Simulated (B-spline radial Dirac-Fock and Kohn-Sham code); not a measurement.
Scattering functions of Bk⁸⁶⁺

System: the Bk⁸⁶⁺ ion in the configuration 1s2 2s2 2p6 3s1.

Input file task.json (cfg lists n, l and occupation; rrms is the nuclear radius in fm):

```json
{"items": [{
  "Z": 97,
  "q": 86,
  "cfg": [[1, 0, 2], [2, 0, 2], [2, 1, 6], [3, 0, 1]],
  "A": 247,
  "rrms": 5.8153,
  "do": ["scatter"],
  "s": [0.0, 0.06, 0.08, 0.09, 0.11, 0.14, 0.17, 0.21, 0.26, 0.32, 0.4, 0.49, 0.6, 0.73, 0.9, 1.11, 1.36, 1.68, 2.06, 2.53, 3.11, 3.82, 4.7],
  "pz": [0, 0.1, 0.15, 0.21, 0.31, 0.45, 0.66, 0.97, 1.4, 2.1, 3.0, 4.4, 6.4, 9.3, 14.0, 20.0, 29.0, 42.0, 62.0, 90.0, 130.0],
  "hv_scatter": [1000, 8047.8, 10000, 17479.3, 20000, 50000, 100000, 500000]
}]}
```

Launch: `python xray_run.py task.json out`

Level of theory: Dirac-Fock orbitals of the configuration average with a finite nucleus; a B-spline atomic structure program. f₀ is the Fourier transform of the spherical electron density, S the Waller-Hartree incoherent function, and s = sin θ/λ. The electron scattering factor follows from the Mott-Bethe formula f_e = 0.023934 Å⁻¹·(Z − f₀)/s².

```
s (Å⁻¹)      f₀      S  f_e (Å)
      0  11.000  0.000        –
   0.06  10.999  0.002  571.764
   0.08  10.998  0.003  321.621
   0.09  10.997  0.004  254.122
   0.11  10.996  0.006  170.117
   0.14  10.994  0.009  105.024
   0.17  10.991  0.014   71.230
   0.21  10.986  0.021   46.681
   0.26  10.979  0.032   30.456
   0.32  10.968  0.048   20.108
    0.4  10.950  0.075   12.872
   0.49  10.926  0.111    8.580
    0.6  10.889  0.166    5.725
   0.73  10.836  0.242    3.870
    0.9  10.753  0.360    2.548
   1.11  10.630  0.531    1.678
   1.36  10.455  0.763    1.120
   1.68  10.193  1.092    0.736
   2.06   9.837  1.506    0.492
   2.53   9.349  2.025    0.328
   3.11   8.708  2.649    0.218
   3.82   7.915  3.384    0.146
    4.7   6.973  4.261    0.098
```

f₀ starts at the number of electrons, 11. The sum of ⟨r²⟩ over the electrons is 0.04243 bohr². For an ion f_e diverges as s goes to zero, because of the net charge.

Values without a named source are computed, but for edge energies of neutral atoms, which are taken from tables.
